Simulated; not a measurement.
`[CH3][Y]([NH2])[F]` + NH₃ → `[CH3][Y]([NH2])[NH2]` + H–F  (ligand exchange at a Y–F bond)

Isolated molecules relaxed with PBE0-D4/def2-TZVP; ΔE leaves out vibrations. CCSD(T)/CBS adds triple-zeta CCSD(T) − MP2 to the extrapolated MP2 energy (def2 sets, frozen cores). This one scheme is used for every species. DFT in def2-TZVPP. B3LYP here is the variant with VWN-RPA as its local correlation; programs differ in this. Elements past krypton have def2 core potentials. For Y outer-core shells are correlated without core-valence functions, which leaves a few kJ/mol of doubt a bond. Each species was taken in one conformer, which may not be the lowest.

CCSD(T)/CBS gives +32.0 kcal/mol.

Q: Another level gave +31.1 kcal/mol. Which?
A. LDA (SPW92)/def2-TZVPP
B. B3LYP/def2-TZVPP
C. CCSD(T)/def2-TZVPP
D. PBE-D4/def2-TZVPP

A: C. CCSD(T)/def2-TZVPP 31.1, PBE-D4 33.2, B3LYP 34.6, LDA (SPW92) 32.1 kcal/mol.

Largest T1 diagnostic among the species: 0.013.

From r2SCAN to r2SCAN0 (25 % exact exchange), in def2-TZVPP and without D4, ΔE moves by −0.7 kcal/mol. At CCSD(T), def2-SVP lies +4.3 kcal/mol from the extrapolated value and def2-TZVPP −0.9 kcal/mol. The D4 term adds −0.8 kcal/mol with B3LYP and −0.5 kcal/mol with PBE0; it sums over pairs of atoms, weighted by their polarisabilities, and B3LYP, whose exchange is more repulsive, gets the larger term.

CCSD(T)/CBS has its own doubt, a few kJ/mol and more with outer-core shells, so smaller differences from it don't rank the levels.

Wall-clock times of runs on species here (2 to 11 atoms): PBE0-D4/def2-TZVPP single point (4 runs), 0.15 to 2.6 s each; CCSD(T)/def2-SVP single point (4 runs), 0.15 to 7.5 s each; PBE0-D4/def2-TZVP relaxation (4 runs), 0.76 to 45 s each; CCSD(T)/def2-TZVPP single point (4 runs), 0.25 s to 2.9 min each. They ran on 2 to 4 threads of AMD EPYC 7R13 or Arm Neoverse V1 (where recorded). Some hosts were shared with other jobs. The program was a development build.
